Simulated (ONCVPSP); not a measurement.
**How hard is this caesium ONCV potential?**

* Element: Cs (Z = 55)
* Generator: ONCVPSP 4.0.1
* Type: optimised norm-conserving Vanderbilt (ONCV)
* Functional: LDA (Perdew-Wang 92)
* Relativity: scalar-relativistic
* Frozen core: [Kr] 4d10
* Valence charge: 9
* Reference configuration: 5s2 5p6 6s1
* Partial waves: 5s+6s: rc 3.00 bohr, ncon 4, nbas 8, qcut 3.7 1/bohr, 2 projectors; 5p: rc 2.45 bohr, ncon 3, nbas 6, qcut 4.4 1/bohr, 2 projectors, debl 3 Ha; d scattering state at 0.17 Ha: rc 2.55 bohr, ncon 4, nbas 8, qcut 3.6 1/bohr, 2 projectors, debl 2.9 Ha
* Local potential: polynomial inside 2.20 bohr (lpopt 1, dvloc0 6 Ha)
* Core correction: polynomial model core, fcfact 0.55

In the d channel the program set the typed energies aside and used 0.050, 2.950 Ha.

Problem. For each optimised wave give the share of its norm inside rc, the residual kinetic energy above qcut (Ha) and the cutoffs (Ha) for errors of 10, 1, 0.1 and 0.01 mHa per electron.

Solution.

| wave | norm inside rc | residual KE | 10 mHa | 1 mHa | 0.1 mHa | 0.01 mHa |
| --- | --- | --- | --- | --- | --- | --- |
| 5s | 0.968 | 6.5e-06 | 1.6 | 3.9 | 5.4 | 7.2 |
| 6s | 0.066 | 9.0e-06 | 1.2 | 3.3 | 5.3 | 7.3 |
| 5p | 0.730 | 1.9e-05 | 2.7 | 4.9 | 8.2 | 15.0 |
| p projector 2 | 0.137 | 4.0e-04 | 5.9 | 8.7 | 21.4 | 34.0 |
| d projector 1 | 0.326 | 8.5e-06 | 2.9 | 4.3 | 5.4 | 6.8 |
| d projector 2 | 0.141 | 4.0e-04 | 5.4 | 6.4 | 8.6 | 37.0 |

The occupied waves need 4.9 Ha and 8.2 Ha for 1 and 0.1 mHa.

Run time: the ONCVPSP run behind this took 6 s on one thread (processor not recorded).
